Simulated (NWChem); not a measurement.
```
                        SMILES          formula       geometry optimised at
-  ---------------------------  ---------------  --------------------------
A  [Zr]([Cl])([NH2])([Cl])[Cl]         ZrNH2Cl3               PBE0/def2-SVP
B                  O[Si][SiH3]  Si2H4O, singlet         PBE-D3(BJ)/def2-SVP
C                     BOC(C)=O          C2H5BO2  B3LYP/6-31G* (spherical d)
D           O[Si@@H]([SiH3])Cl         Si2H5OCl         PBE-D3(BJ)/def2-SVP
```

Rank by dipole moment, lowest first, as NWChem gives it at B3LYP/def2-SVP; def2 core potentials past Kr. Flexible species stand in one conformer each, which need not be the lowest.

B (0.82 D), D (1.51 D), C (2.22 D), A (3.01 D)
